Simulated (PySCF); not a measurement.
Structure problem from calculated spectra and properties.

Formula: C6H12O2.

| Item | Value |
| --- | --- |
| Rotational structure | rotational constants A, B, C: 3.500, 1.332, 1.233 GHz [PBE0-D3(BJ)/def2-SVP] |
| 13C NMR | chemical shifts (computed TMS as zero) by class: 205.0 (1 C), 71.4 (1 C), 52.9 (1 C), 32.5 (1 C), 29.9 (2 C) ppm [GIAO KT2/pcSseg-1] |
| Dipole | 3.57 D [KT2/pcSseg-1] |
| 1H NMR | chemical shifts (computed TMS as zero) by class: 4.30 (1 H), 2.27 (2 H), 2.09 (3 H), 1.11 (6 H) ppm [GIAO KT2/pcSseg-1] |
| NMR, other nuclei | isotropic shieldings of nuclei other than C and H, by class: -265 (1 O), 246 (1 O) ppm [GIAO KT2/pcSseg-1] |

Electronic properties: PySCF, gas phase, density fitting. Levels stand in brackets. The structure is a single PBE0-D3(BJ)/def2-SVP conformer in the gas phase; no vibrational or solvent corrections. Each NMR value is the plain mean over a class of atoms that symmetry, rotation or inversion makes alike.

Q: Give a SMILES that accounts for the data.

A: Numbering: `[CH3:1][C:2](=[O:3])[CH2:4][C:5]([CH3:6])([CH3:7])[OH:8]`. Its formula, C6H12O2, gives 1 degree of unsaturation: 0 rings and 1 π bond in the structure found. 6 carbons fall into 5 classes; from least to most shielded: ketone carbonyl carbon [C2] (205.0 ppm), carbinol carbon (C–OH) [C5] (71.4 ppm), sp3 carbon next to a carbonyl [C4] (52.9 ppm), methyl carbon next to a carbonyl [C1] (32.5 ppm), methyl carbon [C6/C7] (29.9 ppm, 2 C, up to 3.7 ppm apart in this geometry). Hydrogen classes from least to most shielded: 1 H on an alcohol oxygen, O8 (4.30 ppm), 2 H on an sp3 carbon next to a carbonyl, C4 (2.27 ppm), 3 H on a methyl carbon next to a carbonyl, C1 (2.09 ppm), 6 H on 2 methyl carbons, C6/C7 (1.11 ppm, a mean of values up to 0.7 ppm apart in this geometry). The other shieldings belong to: -265 ppm, ketone oxygen [O3]; 246 ppm, alcohol oxygen [O8]. The optimised geometry has point group C1 and is an asymmetric top. Structure: diacetone alcohol, `CC(C)(CC(=O)C)O`. Computed isomers that give other values at the same levels: `CCCOC(=O)CC` (rotational constant A: 6.078 GHz; this holds for the one conformer computed); `CC(C)O[C@@H]1C[C@@H]1O` (rotational constant A: 3.761 GHz; this holds for the one conformer computed); `CC[C@@H](C)C(=O)OC` (rotational constant A: 2.975 GHz; this holds for the one conformer computed). The assignments are read from this structure; whether some other isomer fits the data as well wasn't checked.

Conformer computed: `[CH3:1][C:2](=[O:3])[CH2:4][C:5]([CH3:6])([CH3:7])[OH:8]`: C1–C2–C4–C5 155°, C2–C4–C5–C6 174°, H–O8–C5–C4 -52°.

Wall time of the runs with 20 atoms in the input: KT2/pcSseg-1 NMR shielding, 37 s; PBE0-D3(BJ)/def2-SVP geometry optimisation (4 runs), 1.8 to 3.3 min each. They ran on one thread of AMD EPYC 7R43 (where recorded). This isn't a like-for-like benchmark. Some hosts were shared, so the times are rough.
